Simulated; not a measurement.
Values are calculated unless marked as measured or tabulated.
Charge is removed step by step from the 6s1/2 level of Md, starting from [Rn] 5f13 7s2. Code: a radial shooting solver on a logarithmic mesh with Libxc functionals. Model: Dirac Kohn-Sham, BLYP, spin-unpolarised, spherical densities, finite nucleus; open shells fill j = l - 1/2 first; Fermi nuclear charge, rms radius 5.89 fm (estimated from 0.836 A^(1/3) + 0.57 fm).

removed (e)  E - E(0) (eV)  eigenvalue (eV)  E minus straight line (eV)
0                    0.000          -61.079                       0.000
0.25                15.625          -63.951                      -1.135
0.5                 31.987          -66.963                      -1.534
0.75                49.117          -70.093                      -1.165
1                   67.042          -73.324                       0.000

Removing the whole electron costs 67.042 eV by Delta-SCF, against 61.079 eV from minus the eigenvalue at the starting occupation. Slater's transition state (half an electron removed) gives 66.963 eV. Integrating minus the eigenvalue over the occupation (Janak's theorem) gives 67.042 eV. The mean slope of the eigenvalue, de/dn, is 12.2 eV per electron.

Timing: 5 timed runs behind this needed 0.27 to 0.3 s of wall time each (median 0.29 s), on one thread (processor not recorded).
